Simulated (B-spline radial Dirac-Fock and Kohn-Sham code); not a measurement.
Compton profile of Pa¹³⁺

System: the Pa¹³⁺ ion, [Xe] 4f14 5d10.

Input of the calculation (task.json; shells as n, l, electrons):

```json
{"items": [{
  "Z": 91,
  "q": 13,
  "cfg": [[1, 0, 2], [2, 0, 2], [2, 1, 6], [3, 0, 2], [3, 1, 6], [3, 2, 10], [4, 0, 2], [4, 1, 6], [4, 2, 10], [4, 3, 14], [5, 0, 2], [5, 1, 6], [5, 2, 10]],
  "A": 231,
  "rrms": 5.6995,
  "do": ["scatter"],
  "s": [0.0, 0.05, 0.1, 0.15, 0.2, 0.25, 0.3, 0.35, 0.4, 0.45, 0.5, 0.6, 0.7, 0.8, 0.9, 1.0, 1.1, 1.2, 1.4, 1.6, 1.8, 2.0, 2.5, 3.0, 3.5, 4.0, 5.0, 6.0],
  "pz": [0, 0.1, 0.14, 0.2, 0.29, 0.42, 0.59, 0.85, 1.2, 1.7, 2.5, 3.5, 5.0, 7.2, 10.0, 15.0, 21.0, 30.0, 42.0, 60.0, 86.0],
  "hv_scatter": [1000, 2000, 8047.8, 17479.3, 20000, 200000, 500000, 1000000]
}]}
```

Command: `python xray_run.py task.json out`

Method: the impulse approximation on relativistic Hartree-Fock (Dirac-Fock) wave functions, averaged over the configuration. Computed with an atomic code on a B-spline grid. pz is in atomic units of momentum; subshell profiles are per electron, for a selection of subshells; open shells are spread over both j values by their weights.

```csv
pz,J total,J 3p1/2,J 4d5/2,J 5p1/2,J 5d5/2
0,5.652,0.0346,0.0616,0.157,0.144
0.29,5.637,0.0346,0.0616,0.157,0.144
0.42,5.621,0.0346,0.0616,0.157,0.144
0.59,5.590,0.0346,0.0616,0.157,0.144
0.85,5.519,0.0346,0.0616,0.155,0.144
1.2,5.371,0.0346,0.0616,0.150,0.142
1.7,5.037,0.0346,0.0615,0.133,0.135
2.5,4.245,0.0345,0.0611,0.0885,0.104
3.5,3.237,0.0342,0.0592,0.0375,0.0513
5,2.387,0.0334,0.0510,0.0123,0.0111
7.2,1.718,0.0304,0.0307,0.0103,0.00623
10,1.070,0.0241,0.0105,0.00318,0.00344
15,0.5268,0.0113,0.00248,0.00113,0.000509
21,0.2728,0.00319,0.00217,0.000556,0.000409
30,0.1215,0.00127,0.000853,8.36e-05,0.000176
42,0.05109,0.00111,0.000163,6.37e-05,3.43e-05
60,0.01909,0.000490,1.58e-05,3.16e-05,3.33e-06
86,0.006946,0.000124,1.01e-06,8.08e-06,< 1e-6
```

J(0) = 5.652. The 5d5/2 subshell gives the largest part, 15 %.

Mean momentum ⟨p⟩ by subshell (a.u.): 1s1/2 109, 2s1/2 38.8, 2p1/2 50.3, 2p3/2 40.8, 3s1/2 19.2, 3p1/2 22.9, 3p3/2 20.0, 3d3/2 24.1, 3d5/2 23.2, 4s1/2 10.3, 4p1/2 11.6, 4p3/2 10.4, 4d3/2 11.7, 4d5/2 11.3, 4f5/2 12.3, 4f7/2 12.1, 5s1/2 5.09, 5p1/2 5.50, 5p3/2 5.01, 5d3/2 5.18, 5d5/2 5.03.
